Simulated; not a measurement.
The same substitution along the group F, Cl, Br.

Gas-phase electronic energies from the program, PBE0-D4/def2-TZVP geometries. CBS: MP2 limit from def2 TZ/QZ plus the TZ coupled-cluster correction, frozen cores. This one scheme is used for every species. Functionals use def2-TZVPP. For Br outer-core shells are correlated without core-valence functions, which leaves a few kJ/mol of doubt a bond. Scalar relativity is left out up to krypton. One conformer a species, not always the lowest.

```csv
reaction,CCSD(T)/CBS(def2) (kJ/mol)
`C[SiH2][SiH2]F` + `OB(O)O` → `COB(O)O` + `F[SiH2][SiH3]`,?
`C[SiH2][SiH2]Cl` + `OB(O)O` → `COB(O)O` + `[SiH3][SiH2]Cl`,97
`C[SiH2][SiH2]Br` + `OB(O)O` → `COB(O)O` + `[SiH3][SiH2]Br`,97
```

Q: Fill in the missing values. (An estimate is asked.)

A: the program gave: `C[SiH2][SiH2]F` + `OB(O)O` → `COB(O)O` + `F[SiH2][SiH3]`: +94.9 kJ/mol.

Largest T1 diagnostic: 0.012, for `F[SiH2][SiH3]`.

Wall times of runs on species here: PBE0-D4/def2-TZVP vibrational analysis (6 runs), 40 s to 7.8 min each. They ran on 2 to 4 threads of AMD EPYC 7B13 or Arm Neoverse V2 (where recorded). Some shared hosts; development build.
